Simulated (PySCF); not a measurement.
# Spinor energies of Bk⁷⁶⁺ (berkelium, charge +76)

Start: [Ar] 3d3; 3d3/2 filled at m_j = -1/2, +1/2, +3/2. Calculated with PySCF 2.14 in an uncontracted even-tempered set (15 s from 30 bohr⁻², ratio 2.8; 13 p from 39 bohr⁻², ratio 2.8; 8 d from 39 bohr⁻², ratio 2.8; 3 f from 120 bohr⁻², ratio 3): generalised Hartree-Fock with the X2C-1e Hamiltonian and a Gaussian nucleus; one run each with spin-orbit coupling (SO) switched off, then screened by Boettger's factors.

```json
{"spinor shell": "1s1/2", "electrons": "2", "ε, spin-free (eV)": "-138840.2", "ε, screened SO (eV)": "-138719.8", "weight of nominal j (screened SO)": "1.000", "rms radius, screened SO (bohr)": "0.0140"}
{"spinor shell": "2s1/2", "electrons": "2", "ε, spin-free (eV)": "-31683.1", "ε, screened SO (eV)": "-31639.2", "weight of nominal j (screened SO)": "1.000", "rms radius, screened SO (bohr)": "0.0566"}
{"spinor shell": "2p1/2", "electrons": "2", "ε, spin-free (eV)": "-27044.3", "ε, screened SO (eV)": "-30815.9", "weight of nominal j (screened SO)": "1.000", "rms radius, screened SO (bohr)": "0.0472"}
{"spinor shell": "2p3/2", "electrons": "4", "ε, spin-free (eV)": "-27044.3", "ε, screened SO (eV)": "-25740.9", "weight of nominal j (screened SO)": "1.000", "rms radius, screened SO (bohr)": "0.0571"}
{"spinor shell": "3s1/2", "electrons": "2", "ε, spin-free (eV)": "-12166.9", "ε, screened SO (eV)": "-12152.9", "weight of nominal j (screened SO)": "1.000", "rms radius, screened SO (bohr)": "0.141"}
{"spinor shell": "3p1/2", "electrons": "2", "ε, spin-free (eV)": "-10833.8", "ε, screened SO (eV)": "-11832.8", "weight of nominal j (screened SO)": "1.000", "rms radius, screened SO (bohr)": "0.132"}
{"spinor shell": "3p3/2", "electrons": "4", "ε, spin-free (eV)": "-10833.8", "ε, screened SO (eV)": "-10475.5", "weight of nominal j (screened SO)": "1.000", "rms radius, screened SO (bohr)": "0.151"}
{"spinor shell": "3d3/2", "electrons": "3", "ε, spin-free (eV)": "-9948.2", "ε, screened SO (eV)": "-10088.9", "weight of nominal j (screened SO)": "1.000", "rms radius, screened SO (bohr)": "0.127"}
```

| quantity | spin-free | screened SO |
| --- | --- | --- |
| E (hartree) | -25219.55100 | -25354.03109 |
| M_J | 3/2 | 3/2 |
| ⟨J²⟩ | 6.750 | 3.752 |
| ⟨L²⟩ | 12.000 | 7.542 |
| ⟨S²⟩ | 3.750 | 2.181 |

Each row is a mean over spinors that exchange with the open shell spreads, by up to 37.260 eV (3p1/2).

Breit and QED terms are absent; they matter most for the inner s and p1/2 levels.

Densities and radii are taken from the X2C orbitals without a picture-change correction, which distorts them close to the nucleus.

Without spin-orbit coupling the j labels of p, d and f shells carry no meaning; the spin-free column gives the mean over the occupied spinors of each nl shell, and its ⟨J²⟩ belongs to a mixture of degenerate components.

Time and hardware: of two timed runs behind this, the shorter needed 7.1 s of wall time and the longer 15 s, on one thread of Arm Neoverse V1. The hosts were shared with other jobs. Work shared with other runs, such as the integrals, isn't counted.
